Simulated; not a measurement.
A set of 12 reactions (ligand exchange), with CCSD(T)/CBS values in kJ/mol:

```tsv
reaction	ΔE
`[SiH3][SiH2]BCl` + `BN[SiH2]F` → `BN([SiH3])[SiH2]F` + `[SiH3]BCl`	-30.1
`[F][In]([F])[SH]` + HBr → `[F][In]([F])[Br]` + H₂S	-33.1
`[SiH3]CBS` + `N[SiH](O)F` → `O[SiH](F)NBS` + `C[SiH3]`	-89.4
`F[SiH](Cl)C(F)(F)F` + H–F → `F[SiH](F)Cl` + `FC(F)F`	-191.5
`[SiH3]C1(Cl)C[SiH2]1` + `[CH3][Mg][OH]` → `[CH3][Mg][O][SiH3]` + `ClC1C[SiH2]1`	-113.9
`OC(O)[SiH2][SiH3]` + H–F → `F[SiH2][SiH3]` + `OCO`	-146.4
`OB(F)[SiH2]S` + `CNC` → `CN(C)B(O)F` + `[SiH3]S`	-122.0
`[CH3][AlH][CH3]` + `NBO` → `[CH3][AlH][O]BN` + CH₄	-153.6
`[SiH3][SiH2]BCl` + HCl → `ClBCl` + `[SiH3][SiH3]`	-100.7
`NB[Se][SiH3]` + `OCF` → `NBOCF` + `[SiH3][SeH]`	-49.9
`O[SiH]([SiH3])[GeH3]` + `NC(O)O` → `OC(O)N[SiH3]` + `O[SiH2][GeH3]`	-37.2
`C#CSB[SiH2]C` + `FCS` → `C[SiH2]SCF` + `BSC#C`	-67.4
```

Gas-phase electronic energies from the program, PBE0-D4/def2-TZVP geometries. CCSD(T)/CBS is the MP2 limit (def2-TZVPP, def2-QZVPP) plus CCSD(T) − MP2 in def2-TZVPP, frozen cores. This one scheme is used for every species. Functionals use def2-TZVPP. B3LYP here is the variant with VWN-RPA as its local correlation; programs differ in this. def2 core potentials past Kr. For Br, Ge, In, Mg, Se outer-core shells are correlated without core-valence functions, which leaves a few kJ/mol of doubt a bond. Scalar relativity is left out up to krypton. Each species was taken in one conformer, which may not be the lowest.

Problem. Give the mean, mean absolute and largest difference (level minus CCSD(T)/CBS, kJ/mol) for: PBE-D4, r2SCAN-D4, B3LYP-D4, ωB97M-V, B2PLYP, PBE0, B3LYP, HF/def2-TZVPP, CCSD/def2-TZVPP, CCSD(T)/def2-TZVPP, SCS-MP2/def2-QZVPP, HF/CBS(def2), MP2/CBS(def2), CCSD/CBS(def2). (Estimate.)

Solution. The calculation gave: 
| level | mean | mean absolute | largest |
| --- | --- | --- | --- |
| PBE-D4 | 11.0 | 11.0 | 23.2 |
| r2SCAN-D4 | 0.5 | 2.8 | 11.2 |
| B3LYP-D4 | -1.2 | 2.8 | -6.5 |
| ωB97M-V | -1.8 | 2.9 | -6.9 |
| B2PLYP | -5.1 | 5.5 | -12.0 |
| PBE0 | 4.1 | 4.6 | 18.7 |
| B3LYP | -5.0 | 6.9 | -15.9 |
| HF/def2-TZVPP | -19.8 | 19.8 | -38.1 |
| CCSD/def2-TZVPP | -3.5 | 3.6 | -8.6 |
| CCSD(T)/def2-TZVPP | -0.9 | 1.6 | -4.1 |
| SCS-MP2/def2-QZVPP | -5.8 | 5.8 | -10.9 |
| HF/CBS(def2) | -21.0 | 21.0 | -40.8 |
| MP2/CBS(def2) | -1.8 | 3.7 | -7.4 |
| CCSD/CBS(def2) | -2.6 | 2.6 | -5.7 |

The largest T1 diagnostic in the set is 0.016, for `[F][In]([F])[SH]` (customary mark 0.02).

CCSD(T)/CBS is a level of theory with its own doubt, and the functionals carry their triple-zeta basis error, so these figures describe this set and don't rank the functionals.

Wall times of runs on species here (2 to 13 atoms): PBE-D4/def2-TZVPP single point (46 runs), 0.2 to 15 s each on 2 to 4 threads, plus one NVIDIA H100 GPU for one of the runs; r2SCAN-D4/def2-TZVPP single point (46 runs), 0.45 to 15 s each on 2 to 4 threads, plus one NVIDIA H100 GPU for one of the runs; MP2/def2-QZVPP single point (34 runs), 3.4 to 47 s each on 2 to 4 threads, plus one NVIDIA H100 GPU for one of the runs; PBE0-D4/def2-TZVP vibrational analysis (35 runs), 1.2 s to 4.9 min each on 2 to 4 threads, plus one NVIDIA H100 GPU for one of the runs. They ran on various AMD EPYC, Arm Neoverse and Intel Xeon processors (where recorded). Some hosts and some GPUs were shared, and the program was a development build.
